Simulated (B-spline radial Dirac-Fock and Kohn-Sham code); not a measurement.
## Scattering functions of Cf²¹⁺

System: the Cf²¹⁺ ion, configuration [Xe] 4f14 5d9.

The computed values come from a radial atomic solver: Dirac-Fock densities. f₀ is the Fourier transform of the spherical electron density, S the Waller-Hartree incoherent function, and s = sin θ/λ. The electron scattering factor follows from the Mott-Bethe formula f_e = 0.023934 Å⁻¹·(Z − f₀)/s².

```
s (Å⁻¹)      f₀       S  f_e (Å)
      0  77.000   0.000        –
   0.05  76.768   0.191  203.266
    0.1  76.081   0.748   52.462
   0.15  74.962   1.634   24.506
    0.2  73.451   2.791   14.689
   0.25  71.598   4.150   10.110
    0.3  69.463   5.644    7.589
   0.35  67.109   7.215    6.035
    0.4  64.603   8.814    4.996
   0.45  62.007  10.410    4.254
    0.5  59.379  11.986    3.697
    0.6  54.226  15.053    2.910
    0.7  49.444  18.013    2.372
    0.8  45.189  20.875    1.975
    0.9  41.491  23.619    1.670
      1  38.300  26.209    1.429
    1.1  35.528  28.609    1.236
    1.2  33.078  30.803    1.079
    1.4  28.847  34.617    0.844
    1.6  25.239  37.846    0.680
    1.8  22.162  40.706    0.560
      2  19.627  43.328    0.469
    2.5  15.450  49.138    0.316
      3  13.186  53.964    0.226
    3.5  11.509  57.740    0.169
      4   9.929  60.596    0.132
      5   7.261  64.582    0.087
      6   5.673  67.325    0.061
```

f₀ starts at the number of electrons, 77, and has fallen to half at s ≈ 0.99 Å⁻¹. The sum of ⟨r²⟩ over the electrons is 12.63 bohr². For an ion f_e diverges as s goes to zero, because of the net charge.
